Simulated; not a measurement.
U5+, 87 electrons, occupied as [Rn] 5f1. All-electron calculation, Dirac Kohn-Sham, PBE, spin-unpolarised, spherical densities, finite nucleus; open shells fill j = l - 1/2 first; Fermi nuclear charge, rms radius 5.8571 fm. Program: a radial shooting solver on a logarithmic mesh with Libxc functionals.

Normalised radial functions P(r) = r R(r) (large component), r in bohr:

```
   r/bohr * 6s1/2, o 5f5/2 (the largest magnitude, 0.998, reaches the edge; | marks zero, & curves that meet)
 0.001316                             o *
 0.001755                             o  *
 0.002359                             o  *
 0.003147                             o  *
 0.004231                             o   *
 0.005643                             o   *
 0.007587                             o  *
  0.01012                             o *
   0.0136                             o*
  0.01815                            *o
   0.0244                         *   o
  0.03254                        *    o
  0.04375                        *    |o
  0.05835                            *|o
  0.07845                             |  o*
   0.1046                             |    o  *
   0.1407                             |   *    o
   0.1876                        *    |           o
   0.2522                  *          |            o
   0.3364                          *  |        o
   0.4523                           o |           *
   0.6033               o             |             *
   0.8111     o                    *  |
    1.082   o  *                      |
    1.454  *     o                    |
     1.94            *   o            |
    2.608                       &     |
    3.479                           o*|
    4.677                             &
```

6s1/2: eigenvalue -98.422 eV, 5 radial nodes at r = 0.0154, 0.0634, 0.163, 0.359, 0.778 bohr, <r> = 1.42 bohr, 90 % of the charge inside 2.00 bohr. 5f5/2: eigenvalue -55.436 eV, 1 radial node at r = 0.434 bohr, <r> = 1.25 bohr, 90 % of the charge inside 1.94 bohr.

Run time: the run behind this took 0.21 s (wall time) on one thread (processor not recorded).
